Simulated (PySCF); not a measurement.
# Structure from NMR data

An unknown has the formula C4H7BF2O3. Its calculated NMR data are:

1H NMR (500 MHz, computed): δ 6.75 (m, 1H), 5.53 (m, 1H), 4.20 (br, 1H), 4.16 (m, 1H), 4.08 (m, 1H), 1.88 (m, 1H), 1.88 (m, 1H).

13C{1H} NMR (computed): δ 123.1 (CH), 94.2 (CH), 63.4 (CH2), 35.6 (CH2).

- geometry: PBE0-D3(BJ)/def2-SVP
- shielding tensors at PBE/pcSseg-1 (GIAO)
- run in PySCF
- non-relativistic, no solvent, one computed conformer

References, each an isolated molecule treated in the same way: TMS for 1H, 13C.

What is the structure?

## Answers


- 4 carbon signals for 4 carbons: no two carbons are equivalent.
- Carbon types of the structure: 2 × CH, 2 × CH2, leaving 1 H on heteroatoms.
- δC 123.1: sp3 CH bonded to 2 F and O; 3 electronegative neighbours deshield it.
- δC 94.2: sp3 carbon bearing two oxygens; 2 electronegative neighbours deshield it.
- δC 63.4: sp3 CH2 bonded to O; deshielded by the electronegative neighbour.
- δC 35.6: sp3 CH2 in a ring; aliphatic region, no heteroatom directly attached.
- δH 6.75: hydrogen on an sp3 CH bonded to 2 F and O; its carbon carries F and O, which withdraws density.
- δH 5.53: hydrogen on an sp3 carbon bearing two oxygens; its carbon carries O, which withdraws density.
- δH 4.16, 4.08: hydrogen on an sp3 CH2 bonded to O; its carbon carries O, hence the downfield position.

The compound is `C1[C@@H](OC(F)F)OBOC1`.

This is the structure that produced the data.

Hydrogens on boron are broadened and split by 11B (spin 3/2, 80 %) and 10B (spin 3). Splittings by 19F in the carbon and heteronuclear signals aren't shown, as no couplings were computed. Shifts are as computed. Against solution values, carbons near 30 ppm lie about +2 ppm off and those near 130 ppm about +2 ppm. Of 1211 compounds with measured shifts, 218 miss one by over three times the rms of a fit or turn the order of signals round; such compounds aren't used in these exercises. No couplings were computed; multiplicities are counted from neighbouring protons, with m where these are inequivalent, close in shift, in a saturated or five-membered ring or joined by F or P, and br s for small geminal =CH2 splittings.

The PBE/pcSseg-1 NMR shielding run behind this (17 atoms in its input) took 80 s of wall time on one thread of Arm Neoverse N1, with a peak memory of 0.89 GiB. The host was shared with other jobs, which can slow a run.
